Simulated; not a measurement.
Values are calculated unless marked as measured or tabulated.
All-electron atom: At XXVIII in [Kr] 4d10 4f12.

Code: a radial shooting solver on a logarithmic mesh with Libxc functionals. Model: scalar-relativistic Kohn-Sham, LDA (Slater exchange, VWN5 correlation), spin-polarised, spherical densities, finite nucleus; open shells are filled with parallel spins first (spin-orbit coupling, left out, can overturn this in heavy ions); Fermi nuclear charge, rms radius 5.5391 fm.

Energy parts (hartree):
total: -22520.4911
kinetic: 25740.6986
electron-nucleus: -54735.4910
Hartree: 6843.1900
exchange-correlation: -368.8887

Orbitals (lengths in bohr, moments of r in powers of bohr):
| orbital | occ. | eigenvalue (hartree) | <1/r> |
|---|---|---|---|
| 1s down | 1 | -3549.298 | 107.1 |
| 1s up | 1 | -3549.298 | 107.1 |
| 2s up | 1 | -667.1851 | 25.20 |
| 2s down | 1 | -667.1803 | 25.20 |
| 2p up | 3 | -572.2800 | 21.86 |
| 2p down | 3 | -572.2760 | 21.86 |
| 3s up | 1 | -184.0935 | 9.344 |
| 3s down | 1 | -184.0136 | 9.347 |
| 3p up | 3 | -157.1335 | 8.385 |
| 3p down | 3 | -157.0516 | 8.388 |
| 3d up | 5 | -130.8578 | 7.848 |
| 3d down | 5 | -130.7933 | 7.851 |
| 4s up | 1 | -63.88401 | 4.108 |
| 4s down | 1 | -63.76570 | 4.105 |
| 4p up | 3 | -54.87261 | 3.695 |
| 4p down | 3 | -54.76040 | 3.693 |
| 4d up | 5 | -44.88564 | 3.368 |
| 4d down | 5 | -44.77590 | 3.365 |
| 4f up | 7 | -34.05639 | 3.061 |
| 4f down | 5 | -33.93684 | 3.058 |
| 5s up | 0 | -30.52862 | 2.050 |
| 5s down | 0 | -30.47193 | 2.047 |
| 5p up | 0 | -27.18246 | 1.875 |
| 5p down | 0 | -27.13224 | 1.873 |

The highest occupied level is 4f down at -923.47 eV. Spin moment in Bohr magnetons: 2.

Time and hardware: the calculation behind this took 0.23 s of wall time on one thread (processor not recorded).
